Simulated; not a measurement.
Calculated with an electronic-structure code (gas phase, PBE0-D4/def2-TZVP geometries, no zero-point term in ΔE). CCSD(T)/CBS is the MP2 limit (def2-TZVPP, def2-QZVPP) plus CCSD(T) − MP2 in def2-TZVPP, frozen cores. DFT in def2-TZVPP. B3LYP here is the variant with VWN-RPA as its local correlation; programs differ in this. Each species was taken in one conformer, which may not be the lowest.

`N[Si@H](F)[Si@@H](N)F` + `CBO` → `CBO[SiH](N)F` + `N[SiH2]F`  (cleavage of the Si–Si bond)

(1) Is it downhill or uphill in electronic energy at CCSD(T)/CBS, and by how much? (An estimate is asked.)

(2) What do these levels give: B3LYP-D4, ωB97X-V, MP2/def2-TZVPP, CCSD(T)/def2-TZVPP, HF/CBS(def2), MP2/CBS(def2)? (An estimate is asked.)

Largest T1 diagnostic among the species: 0.012.

Answers

(1) The program gave: Downhill: ΔE = -1.35 eV.

(2) The calculation gave: B3LYP-D4 -1.28, ωB97X-V -1.28, MP2/def2-TZVPP -1.43, CCSD(T)/def2-TZVPP -1.36, HF/CBS(def2) -1.68, MP2/CBS(def2) -1.41 eV.

The D4 term adds +0.04 eV with B3LYP and +0.02 eV with PBE0; it sums over pairs of atoms, weighted by their polarisabilities, and B3LYP, whose exchange is more repulsive, gets the larger term. In def2-TZVPP, CCSD(T) changes the Hartree–Fock value by +0.28 eV (the triples alone add +0.04 eV) and MP2 changes it by +0.22 eV.

Wall-clock times of runs on species here (7 to 13 atoms): PBE0-D4/def2-TZVPP single point (4 runs), 1.2 to 2.4 s each on 2 threads, plus one NVIDIA H100 GPU for 2 of the runs; PBE0-D4/def2-TZVP vibrational analysis (2 runs), 39 to 43 s each on 2 threads. The processor was AMD EPYC 7R13 (where recorded). Some hosts and some GPUs were shared with other jobs. The program was a development build.
